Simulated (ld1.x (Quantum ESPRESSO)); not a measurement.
**LDA (PZ) ultrasoft dataset for Ne, scalar-relativistic all-electron reference.**

ld1.x (Quantum ESPRESSO) 7.5 input, shortened:

```
&input
   title='Ne', zed=10., rel=1, dft='PZ', iswitch=3,
   config='[Ne] 3d-2'
 /
 &inputp
   pseudotype=3, tm=.true., lloc=-1, rcloc=0.65,
   nlcc=.false.,
   which_augfun='PSQ', rmatch_augfun=0.50
 /
5
2S  1  0   2.00   0.00  0.65  0.75  0.0
2S  1  0   0.00  -0.80  0.65  0.75  0.0
2P  2  1   6.00   0.00  1.20  1.40  0.0
2P  2  1   0.00   2.00  1.20  1.40  0.0
3D  3  2  -2.00   0.20  0.85  1.15  0.0
 &test
   configts(1)='2s2 2p6'
 /
```

All-electron outer shells of the reference configuration (LDA (PZ), scalar-relativistic, ld1.x):

```tsv
shell	level (eV)	outermost node (bohr)	outermost maximum (bohr)
1s	-825.81	–	0.10
2s	-36.11	0.22	0.69
2p	-13.53	–	0.62
```

**Question.** Is the overlap operator S = 1 + Σ q|β⟩⟨β| positive definite (Bessel basis up to 400 Ry)?

**Answer.** No: its lowest eigenvalue is -1.311, in the d channel, so the generalised eigenproblem breaks down once the basis is large enough.

Its largest configuration-test error is +158 meV (2s2 2p4). Test run stopped at test 3 of 8 (negative rho).

The ghost test of this file was not conclusive. Its overlap operator is not positive definite in a basis up to 400 Ry (lowest eigenvalue p -0.46, d -1.31), so the file is unfit for use: the generalised eigenproblem breaks down once the basis is large enough, and its test numbers describe a broken file.

Timing: the run behind this needed 0.58 s on one thread (processor not recorded).
